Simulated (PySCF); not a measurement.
A GIAO shielding run with PySCF 2.14.0 with density-fitted response routines (density fitting, non-relativistic, gas phase) on `C[C@@]1(C[SiH3])C=C(Cl)C[SiH2]1`, C6H13ClSi2:

```
$ OMP_NUM_THREADS=1 python probes_run.py task.json out

{"job": {"kind": "nmr", "xc": "PBE0", "basis": "pcSseg-1"}, "charge": 0, "multiplicity": 1}
C     -0.276665    -2.211340     0.400032
C     -0.206274    -0.717176     0.065455
C     -1.629198    -0.186898    -0.162527
Si    -1.803016     1.707582    -0.202190
C      0.415767     0.018668     1.220839
C      1.507093     0.733087     1.003497
Cl     2.286913     1.644297     2.260216
C      2.120541     0.793801    -0.355781
Si     1.010214    -0.366357    -1.383180
H     -0.878411    -2.377953     1.293773
H     -0.726772    -2.764503    -0.422570
H      0.718449    -2.613011     0.581317
H     -2.274543    -0.566102     0.636669
H     -2.017998    -0.613053    -1.090462
H     -3.166145     2.018970    -0.644707
H     -0.844579     2.289761    -1.144792
H     -1.597003     2.280587     1.128087
H     -0.052309    -0.051163     2.191237
H      2.125415     1.822427    -0.717190
H      3.163427     0.478221    -0.313044
H      1.725429    -1.575977    -1.803319
H      0.389254     0.275518    -2.542212
```

Hardware: 1 thread of an Arm Neoverse V1, shared host. The job also computes population analyses, field gradients, ring-centre shieldings.

(1) How large is the calculation?

(2) How long does it take, and how much memory does it need?

Results:

(1) 94 electrons, 239 basis functions and 1307 auxiliary functions.

(2) 67 s of wall time, with 14 SCF cycles and 5 response iterations; peak memory 1.1 GiB. Times on a shared host scatter by some tens of per cent.
